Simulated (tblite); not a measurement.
C₅H₃F₆P.
Numbering: `[CH2:1]=[CH:2]/[C:3](=[P:4]/[C:5]([F:6])([F:7])[F:8])[C:9]([F:10])([F:11])[F:12]` (hydrogens: H13, H14 on C1; H15 on C2)

Computed with GFN2-xTB (tblite), gas phase: L-BFGS steps from a force-field or distance-geometry start until the largest atomic force falls under 0.01 eV/Å.

Step 20: E = -1172.5608 eV
```
atom  x, y, z in Å  |  force x, y, z in eV/Å
C1      2.7028   -0.2663    0.4269   -0.012   0.016  -0.008
C2      1.7122    0.6262    0.4051   -0.014  -0.005   0.039
C3      0.3045    0.3337    0.2267    0.000  -0.018  -0.043
P4     -0.7720    1.5231    0.7752    0.022   0.026  -0.018
C5     -2.5325    0.7762    0.5913    0.038   0.016   0.005
F6     -3.3195    1.5315    1.3785   -0.013   0.005   0.015
F7     -3.0286    0.8671   -0.6426   -0.017  -0.004  -0.024
F8     -2.6645   -0.4800    1.0179    0.014  -0.007   0.006
C9     -0.0596   -0.9888   -0.3934    0.000  -0.012   0.017
F10    -1.2294   -0.9521   -1.0408   -0.005   0.023  -0.007
F11     0.8388   -1.3903   -1.3054   -0.032   0.000  -0.007
F12    -0.1474   -1.9720    0.5165    0.029  -0.031   0.013
H13     2.5421   -1.3238    0.3029    0.042   0.029  -0.005
H14     3.7184    0.0520    0.5891   -0.025  -0.028   0.008
H15     1.9305    1.6714    0.5907   -0.026  -0.009   0.009
```

Step 21: E = -1172.5612 eV
```
atom  x, y, z in Å  |  force x, y, z in eV/Å
C1      2.7036   -0.2659    0.4263   -0.014   0.015   0.001
C2      1.7130    0.6261    0.4058   -0.032  -0.003   0.035
C3      0.3059    0.3328    0.2261   -0.019   0.002  -0.032
P4     -0.7714    1.5239    0.7719    0.024   0.017  -0.018
C5     -2.5331    0.7777    0.5916    0.009   0.004  -0.012
F6     -3.3216    1.5319    1.3793    0.016  -0.008   0.000
F7     -3.0314    0.8675   -0.6425    0.000  -0.004   0.005
F8     -2.6633   -0.4792    1.0180    0.014   0.013   0.004
C9     -0.0584   -0.9892   -0.3932   -0.020  -0.033   0.005
F10    -1.2291   -0.9514   -1.0394   -0.009   0.024  -0.006
F11     0.8372   -1.3924   -1.3069   -0.014   0.009  -0.011
F12    -0.1458   -1.9735    0.5157    0.028  -0.028   0.023
H13     2.5427   -1.3230    0.3022    0.039   0.013  -0.012
H14     3.7187    0.0515    0.5903   -0.007  -0.021   0.009
H15     1.9286    1.6712    0.5931   -0.014   0.000   0.010
```

Step 22: E = -1172.5615 eV
```
atom  x, y, z in Å  |  force x, y, z in eV/Å
C1      2.7041   -0.2653    0.4258   -0.013   0.010   0.010
C2      1.7130    0.6260    0.4070   -0.039  -0.001   0.022
C3      0.3067    0.3319    0.2250   -0.031   0.015  -0.012
P4     -0.7703    1.5249    0.7688    0.016   0.007  -0.021
C5     -2.5333    0.7791    0.5917   -0.014  -0.004  -0.023
F6     -3.3231    1.5322    1.3799    0.040  -0.016  -0.011
F7     -3.0338    0.8679   -0.6424    0.013  -0.004   0.027
F8     -2.6620   -0.4784    1.0183    0.017   0.027   0.002
C9     -0.0577   -0.9902   -0.3929   -0.032  -0.038  -0.007
F10    -1.2291   -0.9504   -1.0382   -0.013   0.015   0.000
F11     0.8355   -1.3941   -1.3083    0.001   0.012  -0.012
F12    -0.1440   -1.9752    0.5153    0.021  -0.018   0.021
H13     2.5441   -1.3220    0.3014    0.031  -0.004  -0.019
H14     3.7187    0.0507    0.5916    0.009  -0.008   0.010
H15     1.9267    1.6710    0.5954   -0.006   0.006   0.012
```

Problem. Estimate the geometry and energy of step 23. (The exact step hangs on the optimiser's Hessian estimate; all steps are aligned on step 22, rigid shifts and turns removed.)

Solution. E = -1172.5619 eV, largest force 0.057 eV/Å
```
atom  x, y, z in Å  |  force x, y, z in eV/Å
C1      2.7043   -0.2646    0.4255   -0.008   0.002   0.018
C2      1.7125    0.6257    0.4088   -0.033  -0.001   0.005
C3      0.3069    0.3311    0.2235   -0.033   0.018   0.011
P4     -0.7693    1.5261    0.7649    0.000  -0.002  -0.023
C5     -2.5336    0.7804    0.5914   -0.021  -0.008  -0.026
F6     -3.3235    1.5325    1.3807    0.053  -0.015  -0.016
F7     -3.0365    0.8680   -0.6420    0.019  -0.002   0.033
F8     -2.6608   -0.4772    1.0185    0.020   0.030   0.002
C9     -0.0573   -0.9917   -0.3926   -0.032  -0.026  -0.014
F10    -1.2292   -0.9490   -1.0370   -0.017  -0.005   0.008
F11     0.8340   -1.3954   -1.3099    0.009   0.012  -0.010
F12    -0.1414   -1.9773    0.5155    0.010  -0.003   0.009
H13     2.5462   -1.3211    0.3001    0.018  -0.015  -0.026
H14     3.7188    0.0497    0.5931    0.017   0.008   0.012
H15     1.9246    1.6708    0.5980   -0.001   0.007   0.015
```

The energy changes by -0.0004 eV. The first-order estimate −F·Δx gives -0.0005 eV and the mean of the old and new forces, exact on a quadratic surface, -0.0004 eV. The step makes an angle of 64° with the force vector and moves no atom by more than 0.004 Å.

What follows is the cost of the whole relaxation. The run took 1.3 s wall on an AMD EPYC 7R43 with one thread, no GPU, shared host with 256 logical CPUs at a one-minute load of 89.
